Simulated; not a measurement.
All-electron atom: the astatine ion At+ in [Xe] 4f14 5d9 6s2 6p4 7s1 (not the ground configuration).

Calculated with a radial shooting solver on a logarithmic mesh with Libxc functionals: Dirac Kohn-Sham, PBEsol, spin-unpolarised, spherical densities, point nucleus; open shells fill j = l - 1/2 first.

Energy parts (eV):
part                       energy
total                  -623677.30
kinetic                 736635.67
electron-nucleus      -1585949.90
Hartree                 236762.29
exchange-correlation    -11125.36

Orbitals (lengths in bohr, moments of r in powers of bohr):
| orbital | occ. | eigenvalue (eV) | <r> | <1/r> | <r^4> | small-component weight |
|---|---|---|---|---|---|---|
| 1s1/2 | 2 | -95745.76 | 0.01528 | 107.4 | 2.951e-07 | 1.06e-01 |
| 2s1/2 | 2 | -17357.24 | 0.06357 | 26.71 | 0.00004164 | 2.47e-02 |
| 2p1/2 | 2 | -16690.65 | 0.05197 | 26.64 | 0.00002435 | 2.47e-02 |
| 2p3/2 | 4 | -14091.28 | 0.06127 | 20.80 | 0.00004103 | 2.15e-02 |
| 3s1/2 | 2 | -4248.681 | 0.1653 | 9.776 | 0.001495 | 8.35e-03 |
| 3p1/2 | 2 | -3947.353 | 0.1560 | 9.680 | 0.001287 | 8.29e-03 |
| 3p3/2 | 4 | -3361.383 | 0.1729 | 8.147 | 0.001887 | 7.35e-03 |
| 3d3/2 | 4 | -2871.846 | 0.1498 | 8.050 | 0.001223 | 7.24e-03 |
| 3d5/2 | 6 | -2748.632 | 0.1549 | 7.718 | 0.001369 | 7.00e-03 |
| 4s1/2 | 2 | -1014.876 | 0.3631 | 4.167 | 0.03196 | 2.92e-03 |
| 4p1/2 | 2 | -882.8175 | 0.3633 | 4.055 | 0.03333 | 2.83e-03 |
| 4p3/2 | 4 | -736.3591 | 0.3984 | 3.525 | 0.04780 | 2.46e-03 |
| 4d3/2 | 4 | -522.6226 | 0.4000 | 3.335 | 0.05338 | 2.26e-03 |
| 4d5/2 | 6 | -495.3161 | 0.4111 | 3.218 | 0.05926 | 2.17e-03 |
| 4f5/2 | 6 | -216.6672 | 0.4147 | 2.907 | 0.07849 | 1.81e-03 |
| 4f7/2 | 8 | -210.1662 | 0.4206 | 2.863 | 0.08289 | 1.78e-03 |
| 5s1/2 | 2 | -204.4619 | 0.7870 | 1.777 | 0.6828 | 8.43e-04 |
| 5p1/2 | 2 | -157.1027 | 0.8313 | 1.660 | 0.8781 | 7.55e-04 |
| 5p3/2 | 4 | -126.8559 | 0.9153 | 1.467 | 1.294 | 6.39e-04 |
| 5d3/2 | 4 | -59.1425 | 1.083 | 1.217 | 2.850 | 4.57e-04 |
| 5d5/2 | 5 | -55.0601 | 1.118 | 1.174 | 3.240 | 4.32e-04 |
| 6s1/2 | 2 | -33.1166 | 1.853 | 0.7043 | 21.62 | 1.73e-04 |
| 6p1/2 | 2 | -21.4232 | 2.141 | 0.6033 | 40.58 | 1.28e-04 |
| 6p3/2 | 2 | -17.3993 | 2.400 | 0.5313 | 64.42 | 1.02e-04 |
| 7s1/2 | 1 | -7.0798 | 4.664 | 0.2693 | 848.2 | 2.89e-05 |
| 6d3/2 | 0 | -5.7058 | 3.942 | 0.3195 | 539.1 | 3.62e-05 |
| 6d5/2 | 0 | -5.4731 | 4.079 | 0.3080 | 612.3 | 3.38e-05 |
| 7p1/2 | 0 | -4.8055 | 5.667 | 0.2209 | 1866 | 1.99e-05 |
| 7p3/2 | 0 | -4.2572 | 6.178 | 0.2028 | 2615 | 1.75e-05 |

The highest occupied level is 7s1/2 at -7.080 eV. The density falls to 0.001 e/bohr^3 at r = 4.94 bohr.

Time and hardware: the run behind this took 0.2 s (wall time) on one thread of Arm Neoverse V2. The host was shared with other jobs.
